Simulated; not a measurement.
Reactions of `CC1[SiH2]N1[SiH3]`.

Computed with an electronic-structure code on PBE0-D4/def2-TZVP structures; ΔE is electronic, products minus reactants. CCSD(T)/CBS is the MP2 limit (def2-TZVPP, def2-QZVPP) plus CCSD(T) − MP2 in def2-TZVPP, frozen cores. Functionals use def2-TZVPP. For Ga outer-core shells are correlated without core-valence functions, which leaves a few kJ/mol of doubt a bond. Scalar relativity is left out up to krypton. Each species was taken in one conformer, which may not be the lowest.

| reaction | CCSD(T)/CBS(def2) (kcal/mol) |
| --- | --- |
| `CC1[SiH2]N1[SiH3]` + `C=NC` → `C/N=C\[SiH3]` + `CC1N[SiH2]1` | ? |
| `CC1[SiH2]N1[SiH3]` + `[OH][GaH2]` → `[SiH3][O][GaH2]` + `CC1N[SiH2]1` | -7.7 |
| `CC1[SiH2]N1[SiH3]` + `Cl[SiH]1CN1` → `[SiH3][Si]1(Cl)CN1` + `CC1N[SiH2]1` | ? |
| `CC1[SiH2]N1[SiH3]` + `O[SiH2][AlH2]` → `[AlH2][SiH2]O[SiH3]` + `CC1N[SiH2]1` | -8.4 |
| `CC1[SiH2]N1[SiH3]` + `F[CH2][AlH][SiH3]` → `F[CH]([SiH3])[AlH][SiH3]` + `CC1N[SiH2]1` | 17.9 |
| `CC1[SiH2]N1[SiH3]` + `O[CH2][ZnH]` → `[SiH3]O[CH2][ZnH]` + `CC1N[SiH2]1` | -6.8 |

(1) Fill in the missing values. (Estimate.)

Largest T1 diagnostic: 0.015, for `[OH][GaH2]`.

Answers

(1) The calculation gave: `CC1[SiH2]N1[SiH3]` + `C=NC` → `C/N=C\[SiH3]` + `CC1N[SiH2]1`: +20.8 kcal/mol; `CC1[SiH2]N1[SiH3]` + `Cl[SiH]1CN1` → `[SiH3][Si]1(Cl)CN1` + `CC1N[SiH2]1`: +14.3 kcal/mol.

Wall times of runs on species here (5 to 14 atoms): PBE0-D4/def2-TZVPP single point (14 runs), 1.8 to 4.2 s each; PBE0-D4/def2-TZVP vibrational analysis (10 runs), 48 s to 3.3 min each. They ran on 2 to 4 threads of various Arm Neoverse and Intel Xeon processors (where recorded). Some hosts were shared with other jobs. The program was a development build.
